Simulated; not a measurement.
Reactions of CH3F3Zr (`[CH3][Zr]([F])([F])[F]`).

Computed with an electronic-structure code on PBE0-D4/def2-TZVP structures; ΔE is electronic, products minus reactants. CBS: MP2 limit from def2 TZ/QZ plus the TZ coupled-cluster correction, frozen cores. This one scheme is used for every species. DFT in def2-TZVPP. Elements past krypton have def2 core potentials. For I, Se, Zr outer-core shells are correlated without core-valence functions, which leaves a few kJ/mol of doubt a bond. Scalar relativity is left out up to krypton. Each species was taken in one conformer, which may not be the lowest.

| reaction | PBE0-D4 (kJ/mol) | RPA@PBE/def2-TZVPP (kJ/mol) | revPBE-D4 (kJ/mol) |
| --- | --- | --- | --- |
| `[CH3][Zr]([F])([F])[F]` + CH₄ → `[CH3][Zr]([CH3])([F])[F]` + H–F | 231 | 229 | 234 |
| `[CH3][Zr]([F])([F])[F]` + H₂O → `[CH3][Zr]([OH])([F])[F]` + H–F | 47 | 44 | 51 |
| `[CH3][Zr]([F])([F])[F]` + H₂O → `[OH][Zr]([F])([F])[F]` + CH₄ | -177 | -176 | -175 |
| `[CH3][Zr]([F])([F])[F]` + HI → `[F][Zr]([F])([F])[I]` + CH₄ | -194 | -188 | -189 |
| `[CH3][Zr]([F])([F])[F]` + NH₃ → `[CH3][Zr]([NH2])([F])[F]` + H–F | 115 | 111 | 116 |
| `[CH3][Zr]([F])([F])[F]` + `CC(C)(C)N` → `CC(C)(C)[NH][Zr]([F])([F])[F]` + CH₄ | -120 | -128 | -121 |
| `[CH3][Zr]([F])([F])[F]` + H₂Se → `[F][Zr]([F])([F])[SeH]` + CH₄ | -143 | -140 | -141 |
| `[CH3][Zr]([F])([F])[F]` + `CNC` → `C[N](C)[Zr]([F])([F])[F]` + CH₄ | -116 | -123 | -120 |
| `[CH3][Zr]([F])([F])[F]` + H–F → `[F][Zr]([F])([F])[F]` + CH₄ | -221 | -219 | -225 |

Problem. Give the CCSD(T)/CBS values in the same order. (Estimate.)

Solution. The program gave: 228, 42, -177, -193, 110, -124, -142, -119, -217 kJ/mol.

Largest T1 diagnostic: 0.018, for `[F][Zr]([F])([F])[F]`.

Wall times of runs on species here (2 to 19 atoms): revPBE-D4/def2-TZVPP single point (18 runs), 0.15 to 9 s each on 2 to 5 threads, plus one NVIDIA H100 GPU for 2 of the runs; PBE0-D4/def2-TZVP vibrational analysis (17 runs), 0.8 s to 5.1 min each on 2 to 4 threads, plus one NVIDIA H100 GPU for 2 of the runs. They ran on various AMD EPYC and Arm Neoverse processors (where recorded). Some hosts and some GPUs were shared, so the times are rough. The program was a development build.
